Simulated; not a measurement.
F6+, configuration 1s1.75 2s1.25 (fractional occupations, a model configuration). Calculated with a radial shooting solver on a logarithmic mesh with Libxc functionals: Dirac Kohn-Sham, AM05, spin-unpolarised, spherical densities, point nucleus.

Normalised radial functions P(r) = r R(r) (large component), r in bohr:

r,1s1/2,2s1/2
0.01342,0.6228,0.1926
0.01626,0.7353,0.2272
0.0197,0.8635,0.2665
0.02406,1.0138,0.3123
0.02916,1.1732,0.3604
0.03561,1.3519,0.4135
0.04315,1.5309,0.4653
0.05228,1.7092,0.5146
0.06386,1.8828,0.5580
0.07737,2.0231,0.5853
0.0945,2.1235,0.5897
0.1145,2.1575,0.5605
0.1387,2.1141,0.4878
0.1695,1.9760,0.3559
0.2053,1.7549,0.1696
0.2488,1.4625,-0.0728
0.3039,1.1150,-0.3701
0.3682,0.7820,-0.6697
0.4497,0.4803,-0.9521
0.5449,0.2627,-1.1444
0.6603,0.1222,-1.2130
0.8064,0.0446,-1.1294
0.9771,0.0133,-0.9206
1.184,0.0029,-0.6466
1.446,0.0004,-0.3729
1.752,0.0000,-0.1789
2.14,0.0000,-0.0645
2.593,0.0000,-0.0180

1s1/2: eigenvalue -874.12 eV, 0 radial nodes, <r> = 0.174 bohr, 90 % of the charge inside 0.310 bohr. 2s1/2: eigenvalue -174.01 eV, 1 radial node at r = 0.236 bohr, <r> = 0.768 bohr, 90 % of the charge inside 1.17 bohr.

Time and hardware: the run behind this took 0.04 s of wall time on one thread (processor not recorded).
